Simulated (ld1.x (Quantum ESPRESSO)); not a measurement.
PBEsol TM dataset for Au (Z = 79), scalar-relativistic all-electron reference.

```
Element                 : gold
Generator               : ld1.x (Quantum ESPRESSO) 7.5
Type                    : norm-conserving Troullier–Martins (Kleinman–Bylander form)
Functional              : PBEsol
Relativity              : scalar-relativistic
Frozen core             : [Kr] 4d10 4f14
Valence charge          : 19
Reference configuration : 5s2 5p6 5d10 6s0 6p1
Partial waves           : 5p (bound): rc 1.65 bohr; 5d (bound): rc 1.50 bohr; 5f channel at 0.1 Ry: rc 1.25 bohr; 5s (bound): rc 1.20 bohr
Local potential         : the s channel
Core correction         : Bessel-smoothed model core inside 0.90 bohr
```

Occupied shells without a wave of their own: 6p. They enter only through the test configuration that unscreens the potential, and ld1.x also counts them in the model core charge.

All-electron outer shells of the reference configuration (PBEsol, scalar-relativistic, ld1.x):

```tsv
shell	level (eV)	outermost node (bohr)	outermost maximum (bohr)
4d	-327.92	0.20	0.41
5s	-110.64	0.48	0.84
4f	-83.36	–	0.37
5p	-62.03	0.52	0.96
5d	-9.03	0.56	1.21
6s	-7.39	1.11	2.27
6p	-1.81	1.32	3.38
```

Results:

```json
{
  "Cutoffs needed": "110 Ry and 200 Ry (the cutoffs (Ry, on a coarse ladder) from which the occupation-weighted sum of valence levels, in a spherical-Bessel basis at the reference potential, stays within 10 and 1 mRy of its value at 400 Ry)",
  "Ghost test": "ghost state, extra bound levels that the all-electron valence spectrum of the same l lacks: f at -481.8 eV; a true bound ghost makes a file unfit for plane-wave use (spherical-Bessel basis up to 400 Ry, 20 bohr box)",
  "Largest excitation error": "-624 meV (all-electron minus pseudo) for 5s2 5p6 5d8 6s0 6p0, out of 7 test configurations"
}
```

Note: ghost state, extra bound levels that the all-electron valence spectrum of the same l lacks: f at -481.8 eV. A true bound ghost makes a file unfit for plane-wave use. ld1.x takes every shell without a wave as core, so the model core holds the 6p electrons as well and exchange and correlation see them twice. This cancels in the reference configuration, but the file is broken for other ones, and its errors say nothing about a proper core correction.

Generation and tests took about 2.7 s on one core of a shared server CPU.
